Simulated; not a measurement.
Values are calculated unless marked as measured or tabulated.
The radon ion Rn2+, 84 electrons, occupied as [Xe] 4f14 5d9 6s2 6p4 7p1 (not the ground configuration). Level of theory: scalar-relativistic Kohn-Sham, exchange-only r2SCAN, spin-polarised, spherical densities, finite nucleus; open shells are filled with parallel spins first (spin-orbit coupling, left out, can overturn this in heavy ions); meta-GGA in the generalised Kohn-Sham scheme; Fermi nuclear charge, rms radius 5.6915 fm (a radial shooting solver on a logarithmic mesh with Libxc functionals).

Unscreened Slater integrals over Kohn-Sham orbitals (eV). They are taken over the spin-up orbitals.

integral     value
F0(7p,7p)   4.8441
F2(7p,7p)   2.7643
F0(7p,6p)   5.9422
F2(7p,6p)   1.6166
G0(7p,6p)  0.28041
G2(7p,6p)  0.39655
F0(7p,6s)   6.0519
G1(7p,6s)  0.49915
F0(7p,5d)   6.2588
F2(7p,5d)  0.80196
G1(7p,5d)  0.17941
G3(7p,5d)  0.17978
F0(6p,6p)   11.575
F2(6p,6p)   6.3746
F0(6p,6s)   12.518
G1(6p,6s)   7.9950
F0(6p,5d)   14.053
F2(6p,5d)   4.7470
G1(6p,5d)   1.5932
G3(6p,5d)   1.4631
F0(6s,6s)   13.870
F0(6s,5d)   16.321
G2(6s,5d)   3.0300
F0(5d,5d)   23.177
F2(5d,5d)   12.260
F4(5d,5d)   8.2899

Derived for the open shells (J is the average intra-shell exchange parameter used in DFT+U). 5d: Racah B = F2/49 - 5 F4/441 = 0.1562 eV, C = 35 F4/441 = 0.6579 eV, C/B = 4.21, F4/F2 = 0.676, J = (F2 + F4)/14 = 1.468 eV. 6p: J = F2/5 = 1.275 eV. 7p: J = F2/5 = 0.5529 eV.

The calculation behind this took 0.24 s (wall time) on one thread of Arm Neoverse V2. The host was shared, so the time is rough.
